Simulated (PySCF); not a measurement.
Levels of Md⁹⁶⁺ from EOM-EA-GCCSD

Reference: closed-shell Md⁹⁷⁺, [He] 2s2; one electron is added. Calculated with PySCF 2.14, two-component X2C-1e with screened spin-orbit coupling, an uncontracted even-tempered set (16 s from 27 bohr⁻², ratio 2.6; 14 p from 35 bohr⁻², ratio 2.6; 7 d from 36 bohr⁻², ratio 2.8; 4 f from 660 bohr⁻², ratio 2.8); frozen nothing; the 26 highest virtual spinors dropped; of the others 56 kept and the rest restored at second order. No Breit or QED terms. Binding energies in eV.

```tsv
level	Koopmans	second order	EOM-CCSD
2p1/2	40190.3	40188.5	40183.5
2p3/2	33624.3	33625.9	33625.9
```

For comparison, the ionisation energy of Md⁹⁶⁺ is 40100 ± 400 eV (theoretical estimate listed by NIST; NIST Atomic Spectra Database, ionization energies).

Only part of the computed levels is shown.
